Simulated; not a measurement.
Reactions of `[GeH3][CH]1CO1`.

Calculated with an electronic-structure code (gas phase, PBE0-D4/def2-TZVP geometries, no zero-point term in ΔE). CBS: MP2 limit from def2 TZ/QZ plus the TZ coupled-cluster correction, frozen cores. This one scheme is used for every species. Double bonds are as drawn, so ΔE can hold a change between cis and trans. For Ge, Se outer-core shells are correlated without core-valence functions, which leaves a few kJ/mol of doubt a bond. Scalar relativity is left out up to krypton. One conformer a species, not always the lowest.

| reaction | MP2/CBS(def2) (kJ/mol) |
| --- | --- |
| `[GeH3][CH]1CO1` + `OC(=S)O[SiH3]` → `OC(=S)[O][GeH3]` + `[SiH3]C1CO1` | 56 |
| `[GeH3][CH]1CO1` + CH₃NH₂ → `C[NH][GeH3]` + `C1CO1` | -19 |
| `[GeH3][CH]1CO1` + `C[CH2][AlH2]` → `C[CH]([AlH2])[GeH3]` + `C1CO1` | -19 |
| `[GeH3][CH]1CO1` + H₂Se → `[SeH]C1CO1` + GeH₄ | 24 |
| `[GeH3][CH]1CO1` + `[CH3][AlH][SH]` → `[CH3][AlH][S][GeH3]` + `C1CO1` | -72 |
| `[GeH3][CH]1CO1` + `C/C=C\F` → `C/[C]([GeH3])=C\F` + `C1CO1` | -15 |
| `[GeH3][CH]1CO1` + `BOC[SiH3]` → `BO[CH2][GeH3]` + `[SiH3]C1CO1` | -3 |
| `[GeH3][CH]1CO1` + `[SiH3]B[SiH2][SiH3]` → `[SiH3][SiH2][BH][GeH3]` + `[SiH3]C1CO1` | -23 |
| `[GeH3][CH]1CO1` + `NC=O` → `O=C[NH][GeH3]` + `C1CO1` | -36 |
| `[GeH3][CH]1CO1` + `N=C1O[SiH2]1` → `[GeH3]/[N]=C1\O[SiH2]1` + `C1CO1` | -36 |

Give the CCSD(T)/CBS values in the same order. (An estimate is asked.)

The calculation gave: 54, -18, -17, 25, -69, -13, -2, -21, -36, -32 kJ/mol.

Largest T1 diagnostic: 0.017, for `N=C1O[SiH2]1`.

Wall times of runs on species here (3 to 13 atoms): PBE0-D4/def2-TZVP relaxation (24 runs), 1.9 s to 2.1 min each; PBE0-D4/def2-TZVP vibrational analysis (15 runs), 4.5 s to 3.2 min each. They ran on 2 to 4 threads of various AMD EPYC, Arm Neoverse and Intel Xeon processors (where recorded). Some hosts were shared with other jobs. The program was a development build.
